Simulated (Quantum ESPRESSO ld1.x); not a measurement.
Species: Fm LVIII. Configuration: [Kr] 4d7.

All-electron calculation, Dirac Kohn-Sham, PBEsol, spin-unpolarised, spherical densities, point nucleus; open shells are shared between the two j in proportion to 2j + 1. Program: ld1.x of Quantum ESPRESSO 7.5.

Energy parts (Ry):
total: -64871.47
kinetic: 85521.40
electron-nucleus: -162104.86
Hartree: 12558.15
exchange-correlation: -846.17

Orbitals (lengths in bohr, moments of r in powers of bohr; r(max) is where P^2 peaks):
orbital,occ.,eigenvalue (Ry),r(max),<r^4>
1s1/2,2,-10704.1,0.0069,1.231e-07
2s1/2,2,-2249.38,0.042,0.00001593
2p1/2,2,-2181.25,0.030,8.882e-06
2p3/2,4,-1750.80,0.040,0.00001962
3s1/2,2,-746.108,0.120,0.0005445
3p1/2,2,-716.078,0.111,0.0004536
3p3/2,4,-612.468,0.129,0.0007880
3d3/2,4,-568.113,0.099,0.0004816
3d5/2,6,-548.116,0.104,0.0005594
4s1/2,2,-339.091,0.257,0.008271
4p1/2,2,-325.577,0.251,0.007953
4p3/2,4,-291.740,0.283,0.01207
4d3/2,2.8,-271.827,0.266,0.01069
4d5/2,4.2,-265.270,0.274,0.01185

The highest occupied level is 4d5/2 at -3609.2 eV. For comparison, the ionisation energy in NIST's Atomic Spectra Database is 3647 eV (theoretical). In exact Kohn-Sham theory the highest level is minus the ionisation energy, but local and semilocal functionals leave it too shallow, through self-interaction and a potential that decays too fast; potentials with the right tail come closer.

Beside tabulated values, note that spin-unpolarised runs miss the spin-polarisation part of the exchange energy of open shells.

The calculation behind this took 0.68 s (wall time) on one thread (processor not recorded).
